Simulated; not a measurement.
Born–Oppenheimer molecular dynamics of H$_{7}$N$_{3}$Si (11 atoms, charge 0, multiplicity 1). It starts from a relaxed structure.

These are results of RKS PBE0-D4/def2-SVP, not measurements.

| Item | Value |
| --- | --- |
| ensemble | NVT, Langevin thermostat |
| time step | 0.5 fs |
| steps asked | 128 |
| set temperature | 200 K |
| friction | 0.02 /fs |
| seed | 827882 |

First frame:

```xyz
11
Properties=species:S:1:pos:R:3
Si -0.009 -0.021 -0.061
H 0.028 -0.242 1.422
N 1.660 0.148 -0.485
H 2.362 -0.381 0.018
H 1.934 0.300 -1.449
N -0.749 1.388 -0.724
H -1.757 1.475 -0.715
H -0.291 2.287 -0.632
N -1.001 -1.317 -0.635
H -0.979 -2.215 -0.167
H -1.193 -1.422 -1.625
```

Problem. What does the run give?

Solution. All steps were run.

```json
{
  "steps done": "128",
  "time covered": "64 fs",
  "mean temperature over the second half": "184 K",
  "spread of the potential energy over the second half": "3.4 meV per atom",
  "mean potential energy of the second half above the start": "18.7 meV per atom"
}
```

A run of 0.064 ps of so small a system gives no equilibrium averages.

Problem. What happens to the structure?

Solution. The same pairs are bonded in the first frame and the last. Pairs count as bonded within 1.25 times the sum of covalent radii (0.12 Å more for H–H). Another seed would give other details.

Problem. How do temperature and energy run in time?

Solution. 
```tsv
time (fs)	T (K)	potential energy less start (eV)
0	182	0.000
5	136	0.093
10	147	0.128
15	96	0.160
20	115	0.153
25	97	0.178
30	109	0.184
35	139	0.258
40	180	0.211
45	215	0.196
50	181	0.232
55	231	0.170
60	151	0.206
```

The run took 3.9 min on 2 threads of Arm Neoverse V1, with other jobs on the host, peak memory 0.19 GiB.
